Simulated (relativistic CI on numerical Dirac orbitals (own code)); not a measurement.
**N⁺ to Mc⁺: a trend down a group**

Method of calculation: Dirac-Coulomb-Breit CI, separate exchange-only KLI orbitals for each configuration, QED by a radiative potential, unscaled Slater integrals (own radial code, finite nucleus).

Each species is treated in one configuration, given outside its closed core. Radial values are for the open shell of highest l, unscaled and averaged over j; ζ includes the Breit term. Labels give the leading LS character, summed over repeated terms.

```csv
Ion,Configuration,Its lowest level,LS weight (%),⟨r⟩ (bohr),⟨r²⟩ (bohr²),Next level,E (cm⁻¹),ζ (cm⁻¹)
N⁺,2p2,3P_0,100,1.268,2.019,3P_1,48.792,92.61
P⁺,3p2,?,?,?,?,?,?,?
As⁺,4p2,3P_0,99,2.343,6.352,3P_1,1001,1630
Sb⁺,5p2,3P_0,97,2.711,8.386,3P_1,2790,3728
Bi⁺,6p2,3P_0,86,2.821,9.066,3P_1,12581,12240
Mc⁺,7p2,3P_0,74,2.962,10.08,3P_1,43906,35640
```

**Question.** Fill in the row of P⁺.

**Answer.** Its lowest level 3P_0; LS weight (%) 100; ⟨r⟩ (bohr) 2.157; ⟨r²⟩ (bohr²) 5.453; Next level 3P_1; E (cm⁻¹) 165.93; ζ (cm⁻¹) 312.

With one configuration, terms of near-neutral atoms and ions can be 10 to 25 % off, and close levels can change places.

ζ grows 385-fold down the group, which carries the coupling from LS towards jj.

Timing: 6 timed runs behind this took 0.08 to 0.3 s of wall time each (median 0.13 s), on one thread (processor not recorded).
